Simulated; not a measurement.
Results of a calculation; reference values are marked as such.
All-electron atom: Ir I in [Xe] 4f14 5d7 6s2.

Code: a radial shooting solver on a logarithmic mesh with Libxc functionals. Model: scalar-relativistic Kohn-Sham, TASK exchange with Perdew-Wang LDA correlation, spin-polarised, spherical densities, finite nucleus; open shells are filled with parallel spins first (spin-orbit coupling, left out, can overturn this in heavy ions); meta-GGA in the generalised Kohn-Sham scheme; Fermi nuclear charge, rms radius 5.4032 fm.

Energy parts (hartree):
| part | energy |
|---|---|
| total | -17823.9971 |
| kinetic | 19806.7480 |
| electron-nucleus | -44227.7580 |
| Hartree | 6940.9181 |
| exchange-correlation | -343.9053 |

Orbitals (lengths in bohr, moments of r in powers of bohr; r(max) is where P^2 peaks; r(90%) holds 90 % of the orbital's charge):
orbital,occ.,eigenvalue (hartree),r(max),<r^4>,r(90%)
1s down,1,-2800.462,0.01082,4.825e-07,0.0318
1s up,1,-2800.462,0.01082,4.825e-07,0.0318
2s up,1,-491.2076,0.06232,0.00007150,0.114
2s down,1,-491.1975,0.06232,0.00007150,0.114
2p up,3,-426.8039,0.05138,0.00005722,0.108
2p down,3,-426.7958,0.05138,0.00005722,0.108
3s up,1,-115.3349,0.1757,0.002603,0.280
3s down,1,-115.3315,0.1757,0.002603,0.280
3p up,3,-96.43938,0.1745,0.002836,0.286
3p down,3,-96.43560,0.1745,0.002835,0.286
3d up,5,-75.54410,0.1421,0.002185,0.269
3d down,5,-75.53701,0.1421,0.002185,0.269
4s up,1,-24.85411,0.3977,0.05976,0.609
4s down,1,-24.84679,0.3977,0.05978,0.609
4p up,3,-18.62289,0.4178,0.07974,0.655
4p down,3,-18.61619,0.4179,0.07973,0.655
4d up,5,-10.92261,0.4265,0.1131,0.716
4d down,5,-10.91396,0.4266,0.1128,0.716
5s up,1,-3.77694,0.8939,1.754,1.41
5s down,1,-3.71867,0.8908,1.717,1.41
4f up,7,-2.33715,0.3955,0.2707,0.870
4f down,7,-2.32050,0.3954,0.2616,0.864
5p up,3,-2.14754,1.006,3.390,1.67
5p down,3,-2.06551,1.000,3.310,1.65
5d up,5,-0.31759,1.294,22.03,2.63
6s up,1,-0.27848,2.330,112.2,4.00
6s down,1,-0.23191,2.487,161.8,4.40
5d down,2,-0.21028,1.280,30.68,2.82

The highest occupied level is 5d down at -5.722 eV. Spin moment in Bohr magnetons: 3.

Cost: the calculation behind this needed 0.36 s (wall time) on one thread (processor not recorded).
